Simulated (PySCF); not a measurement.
$^{17}$O chemical shifts

PySCF 2.14.0 with density-fitted response routines calculation with geometry: GFN2-xTB and PBE0/pcSseg-1 with gauge-including orbitals; isolated molecule, rapidly exchanging positions averaged, a single conformation, no relativistic terms.

Shieldings were converted by a linear fit to measured shifts: $^{17}$O: δ = 266.70 − 0.911σ (rms 10.7 ppm, 155 shifts, 12.2 ppm with the 3 outliers that the fit left out vs liquid water, solution or neat liquid). A few per cent of atoms miss by over 2 rms, more outside the fitted compound classes.

Task: Give the $^{17}$O shifts of `C=C1[SiH2]O[SiH2]C=C[C@H]1O`, `COc1ccc(C)c(C)p1`.

Result: 
```json
{"compound": "[CH2:1]=[C:2]1[SiH2:3][O:4][SiH2:5][CH:6]=[CH:7][C@H:8]1[OH:9]", "environment": "O9: alcohol oxygen", "δ (ppm)": "13.6"}
{"compound": "[CH2:1]=[C:2]1[SiH2:3][O:4][SiH2:5][CH:6]=[CH:7][C@H:8]1[OH:9]", "environment": "O4: oxygen bonded to 2 Si, in a 7-membered ring", "δ (ppm)": "-18.1"}
{"compound": "COc1ccc(C)c(C)p1", "environment": "ether oxygen", "δ (ppm)": "99.2"}
```

Task: Match the shifts 699.2, 529.8, 86.6, 29.4 ppm to `CCCC1=CC(=O)[SiH2]C1`, `C#CC[P@]1(=O)C=C(C)CC1`, `Cc1cccc([P@@H](C)=O)c1`, `C=CC[Si@@H]1CC[C@@H]1C=O`.

Result: 699.2: CCCC1=CC(=O)[SiH2]C1 (carbonyl oxygen); 529.8: C=CC[Si@@H]1CC[C@@H]1C=O (aldehyde oxygen); 86.6: C#CC[P@]1(=O)C=C(C)CC1 (P=O oxygen); 29.4: Cc1cccc([P@@H](C)=O)c1 (P=O oxygen).

Timing: 6 timed runs behind this (PBE0/pcSseg-1 NMR shielding; inputs of 19 to 21 atoms) took 48 s to 2.7 min of wall time each (median 1.7 min), on one thread of various Arm Neoverse and Intel Xeon processors (where recorded). Some hosts were shared with other jobs.
